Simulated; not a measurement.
C2H6OSSi, SMILES `C=C(S)O[SiH3]`. Charge 0, multiplicity 1.

Z-matrix (Å, degrees):
```
Si
O 1 1.666
H 1 1.483 2 111.6
H 1 1.483 2 110.9 3 -123.3
H 1 1.480 2 103.5 3 117.8
C 2 1.350 1 126.1 3 74.7
S 6 1.771 2 117.1 1 -33.6
C 6 1.328 2 121.9 1 143.2
H 7 1.346 6 96.4 2 -53.3
H 8 1.079 6 120.5 2 175.2
H 8 1.083 6 120.0 2 -4.3
```

Problem. What are the harmonic wavenumbers in cm⁻¹ at PBE0-D4/def2-TZVP (finite differences of forces, unscaled)? (An estimate is asked.)

Solution. Computed: 65, 139, 179, 289, 350, 417, 515, 620, 701, 723, 748, 798, 878, 940, 944, 956, 962, 1063, 1231, 1409, 1701, 2238, 2244, 2260, 2681, 3186, 3292.

Problem. Is this a minimum?

Solution. Yes, all 27 modes are real.

Problem. Give the ideal-gas thermochemistry at 298.15 K and 1 bar (rigid rotor, harmonic oscillator; point group C1, symmetry number 1).

Solution. Zero-point energy 188.6 kJ/mol; H(298) − E = 209.5 kJ/mol; entropy 347.5 J/(mol·K), of which translation 167.0, rotation 114.2, vibration 66.3; G(298) − E = 105.9 kJ/mol. Modes under 100 cm⁻¹ are hindered rotations or soft bends, so the harmonic entropy is rough.

Problem. Rotational constants (cm⁻¹)?

Solution. 0.1605, 0.0762, 0.05414.

Wall-clock times of runs on this molecule (11 atoms): PBE0-D4/def2-TZVP relaxation, 59 s; PBE0-D4/def2-TZVP vibrational analysis, 3.3 min. They ran on 4 threads of Arm Neoverse V1. The hosts were shared, so the times are rough. The program was a development build.
